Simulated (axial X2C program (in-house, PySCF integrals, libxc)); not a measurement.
**Estimating the spin–orbit splitting of the π levels of RgF**

Computed with an in-house all-electron X2C program for linear molecules (integrals from PySCF). Spin-free means the one-electron spin-free X2C Hamiltonian; two-component (2c) means X2C with spin–orbit coupling and atomic mean-field two-electron Coulomb and Gaunt terms, so the difference of the two also holds small scalar two-electron terms. Basis: Rg dyall-cv3z [14s16p12d8f4g], F dyall-av3z [7s6p3d2f] (cores contracted in-house); Gaussian nuclei, density fitting, unrestricted open shells. Masses: Rg 282 u (mass number), F 18.998 u.

Hartree–Fock at 1.902 Å, closed shell. Valence p splittings ε(p3/2) − ε(p1/2) of spherical Dirac–Hartree–Fock atoms with fractionally filled p shells: F 2p 0.072 eV.

```
filled π level (eV), spin-free  F p share  Rg p share
                        -18.08       0.79      < 0.02
```

Q: In first order a p shell splits by 3ζ/2 and a π orbital by ζ. Estimate the splitting of each π level from the shares.

A: level -18.08 eV: (2/3) × (0.79 × 0.072) = 0.04 eV.

The two-component Hartree–Fock calculation gives:

| ε(ω = 1/2) (eV) | σ share of it | ε(ω = 3/2) (eV) | splitting (eV) | estimate (eV) |
| --- | --- | --- | --- | --- |
| -17.543 | 0.31 | -18.216 | -0.67 | 0.04 |

The estimate leaves out the mixing of π1/2 with σ1/2 levels, which pushes the ω = 1/2 spinor up or down, the d and f parts of the orbital, small shares of the strongly split outer-core p shell of a metal, the Gaunt term (absent from the atomic values), and the change of the atomic p orbitals with charge; Löwdin shares depend on the basis.

Timing: 3 timed runs behind this (inputs of 2 atoms) took 5 to 68 s of wall time each, on one thread of Intel Xeon at 2.3 GHz. The hosts were shared, so the times are rough.
